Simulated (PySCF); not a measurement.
An unknown is described by computed data only.

Formula: C6H11N.

| Property | Result |
| --- | --- |
| 13C NMR | chemical shifts (computed TMS as zero) by class: 160.3 (1 C), 115.1 (1 C), 58.0 (1 C), 50.6 (1 C), 37.2 (1 C), 32.5 (1 C) ppm [GIAO PBE0/pcSseg-1] |
| UV, strongest line | among the 8 lowest singlet transitions: S4 at 6.71 eV (185 nm, f = 0.208) [TDDFT PBE0/def2-SVPD] |
| Rotational structure | rotational constants A, B, C: 4.439, 2.231, 1.862 GHz [GFN2-xTB] |
| NMR, other nuclei | isotropic shieldings of nuclei other than C and H, by class: 212 (1 N) ppm [GIAO PBE0/pcSseg-1] |
| UV, first state | lowest singlet excitation: 5.88 eV (211 nm, f = 0.019) [TDDFT PBE0/def2-SVPD] |
| Polarisability | 77.6 au [PBE0/def2-SVPD] |

Gas-phase values; electronic properties from PySCF, density fitting. Levels stand in brackets. Isolated species at its GFN2-xTB geometry (one conformer only). Each NMR value is the plain mean over a class of atoms that symmetry, rotation or inversion makes alike.

Question: What is the compound? Reason from the data.

Answer: Numbering: `[CH2:1]=[C:2]1[CH2:3][CH2:4][C@H:5]([NH2:6])[CH2:7]1`. Its formula, C6H11N, gives 2 degrees of unsaturation: 1 ring and 1 π bond in the structure found. 6 carbons fall into 6 classes; from least to most shielded: fully substituted alkene carbon [C2] (160.3 ppm), terminal =CH2 carbon [C1] (115.1 ppm), ring sp3 carbon bound to nitrogen [C5] (58.0 ppm), allylic carbon [C7] (50.6 ppm), ring CH2 carbon [C4] (37.2 ppm), allylic carbon [C3] (32.5 ppm). The other shieldings belong to: 212 ppm, primary amine nitrogen [N6]. The optimised geometry has point group C1 and is an asymmetric top. Structure: `C=C1C[C@@H](N)CC1`. Computed isomers that give other values at the same levels: `CCC1=CCNC1` (rotational constant A: 5.942 GHz; this holds for the one conformer computed); `CNC1CC=CC1` (13C chemical shifts (computed TMS as zero) by class: 136.4 (2 C), 64.6 (1 C), 45.3 (2 C), 39.0 (1 C) ppm); `[H]/N=C(/C=C)CCC` (rotational constant A: 3.493 GHz; this holds for the one conformer computed). The assignments are read from this structure; whether some other isomer fits the data as well wasn't checked. The mirror image fits equally.

Cost: 5 timed runs behind this (inputs of 18 atoms) took 34 to 80 s of wall time each (median 66 s), on one thread of various Arm Neoverse and Intel Xeon processors (where recorded). Among them: PBE0/pcSseg-1 NMR shielding (2 runs), 34 to 60 s each; TDDFT PBE0/def2-SVPD, 66 s. This isn't a like-for-like benchmark. Some hosts were shared, so the times are rough.
